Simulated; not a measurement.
C$_{2}$H$_{3}$ClSSi (`Cl[SiH2]C1=CS1`), relaxed with RKS PBE-D4/def2-SVP from a rough embedded geometry. The force threshold is 0.03 eV/Å; the program also tests the step.

The species carries charge 0 and has multiplicity 1.

Start:

```xyz
8

Cl    0.216   -0.054    2.386
Si   -0.871   -0.352    0.716
C     0.205    0.077   -0.520
C     1.300    0.535   -1.044
S     0.246    0.207   -2.245
H    -2.094    0.506    0.827
H    -1.300   -1.768    0.656
H     2.297    0.849   -0.777
```

Q: By how much does the energy fall, and how many steps does the optimiser take? (Estimate.)

A: The calculation gave: 1.09 eV, in 8 steps, 1 of them rejected.

Q: Which bonds change most? (Best estimate.)

A: the program gave: C3–S5 from 1.730 to 1.967 Å; C4–S5 from 1.631 to 1.792 Å; Si2–C3 from 1.693 to 1.836 Å; Cl1–Si2 from 2.015 to 2.079 Å.

Q: Give the relaxed structure. (Best estimate.)

A: the program gave:
```xyz
8

Cl    0.012   -0.156    2.714
Si   -0.891   -0.359    0.852
C     0.306    0.132   -0.450
C     1.362    0.537   -1.100
S     0.187    0.207   -2.412
H    -2.090    0.536    0.776
H    -1.283   -1.790    0.640
H     2.397    0.893   -1.021
```
